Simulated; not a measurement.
Q: Cf III, configuration [Rn] 5f9 6f1 (not the ground configuration). Method: Dirac Kohn-Sham, PBE, spin-unpolarised, spherical densities, finite nucleus; open shells are shared between the two j in proportion to 2j + 1; Fermi nuclear charge, rms radius 5.84 fm (estimated from 0.836 A^(1/3) + 0.57 fm); computed with a radial shooting solver on a logarithmic mesh with Libxc functionals. Some entries of the table are withheld. Estimate them.

orbital      occ.  eigenvalue (eV)  r(max) (bohr)  <r> (bohr)
1s1/2           2        -135131.2       0.007213     0.01240
2s1/2           2        -25883.06        0.04398     0.05117
2p1/2           2              (1)        0.03075     0.04100
2p3/2           4              (2)        0.04050     0.05209
3s1/2           2        -6681.376         0.1246      0.1336
3p1/2           2        -6292.759         0.1148      0.1250
3p3/2           4        -5059.471         0.1340      0.1448
3d3/2           4        -4444.272         0.1025      0.1244
3d5/2           6        -4203.654         0.1075      0.1301
4s1/2           2        -1780.730         0.2764      0.2887
4p1/2           2        -1600.477         0.2716         (3)
4p3/2           4        -1268.803         0.3081         (4)
4d3/2           4        -982.7636         0.2949      0.3182
4d5/2           6        -923.2258         0.3050      0.3293
4f5/2           6              (5)         0.2556      0.3131
4f7/2           8              (6)         0.2600      0.3184
5s1/2           2              (7)         0.5649      0.5901
5p1/2           2        -350.3294         0.5772      0.6088
5p3/2           4        -266.0063         0.6503      0.6891
5d3/2           4        -157.8484         0.6911      0.7567
5d5/2           6        -145.2791         0.7142      0.7843
6s1/2           2         -78.9074          1.185       1.291
6p1/2           2         -56.7849          1.281       1.428
6p3/2           4         -42.9475          1.483       1.668
5f5/2     3.85714              (8)         0.8573       1.112
5f7/2     5.14286              (9)         0.8747       1.145
6f5/2    0.428571          -6.2362          5.298       5.815
6f7/2    0.571429          -6.2054          5.339       5.857

A: 
(1) 2p1/2 eigenvalue (eV): -25049.83
(2) 2p3/2 eigenvalue (eV): -19784.07
(3) 4p1/2 <r> (bohr): 0.2858
(4) 4p3/2 <r> (bohr): 0.3239
(5) 4f5/2 eigenvalue (eV): -546.4200
(6) 4f7/2 eigenvalue (eV): -530.1024
(7) 5s1/2 eigenvalue (eV): -423.9432
(8) 5f5/2 eigenvalue (eV): -28.3679
(9) 5f7/2 eigenvalue (eV): -26.6300

The calculation behind this needed 0.26 s of wall time on one thread (processor not recorded).
